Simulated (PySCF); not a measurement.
Bonds: Mo1-N2 2.152 Å, Mo1-C5 1.994 Å, Mo1-C7 2.047 Å, Mo1-C9 2.048 Å, Mo1-C11 2.048 Å, Mo1-C13 2.047 Å, N2-C3 1.154 Å, C5-O6 1.149 Å, C7-O8 1.144 Å, C9-O10 1.144 Å, C11-O12 1.144 Å, C13-O14 1.144 Å. C3 carries H4.

Theory: PBE0-D3(BJ)/def2-SVP geometry, PBE0/pcSseg-1 (def2-TZVP on Mo) with gauge-including orbitals, in PySCF 2.14 (one computed conformer, isolated molecule, rapidly exchanging positions averaged, scalar relativity only through the core potential).

Shifts are taken against calculated references (same method and geometry level): TMS for ¹³C and ¹H; NH3 for ¹⁵N; ¹⁷O against H2O.

```
         atoms  nucleus  count  δ (ppm)
 C7/C9/C11/C13      ¹³C      4        ?
            O6      ¹⁷O      1    421.4
            H4       ¹H      1     3.48
O8/O10/O12/O14      ¹⁷O      4    419.4
            C5      ¹³C      1        ?
            C3      ¹³C      1    120.7
            N2      ¹⁵N      1    267.2
```

Fill in the missing shifts.

Answers


- C5: 220.9 ppm, carbon bonded to Mo, O
- C7/C9/C11/C13: 215.7 ppm, carbon bonded to Mo, O

Mo is described by an effective core potential, so it has no shielding of its own here; spin–orbit effects on the atoms bonded to it, which can be large, are absent, and the values of these neighbours are rough. Shifts are as computed, not scaled to solution data. Of 1211 compounds with measured shifts, 218 miss one by over three times the rms of a fit or turn the order of signals round; such compounds aren't used in these exercises. Unscaled 17O shifts of doubly bonded oxygen tend to come out too high, by tens of ppm or more. Experimental scales use liquid or dissolved standards, which lie at an offset from isolated NH3 (liquid NH3: subtract about 20 ppm) and H2O (liquid H2O: subtract about 36 ppm). Unscaled 15N shifts of sp2 nitrogen come out 20 to 40 ppm too high even then.

The PBE0/pcSseg-1 Mo:def2-TZVP NMR shielding run behind this (14 atoms in its input) needed 3.1 min of wall time on one thread of AMD EPYC, with a peak memory of 1.4 GiB. The host was shared, so the time is rough.
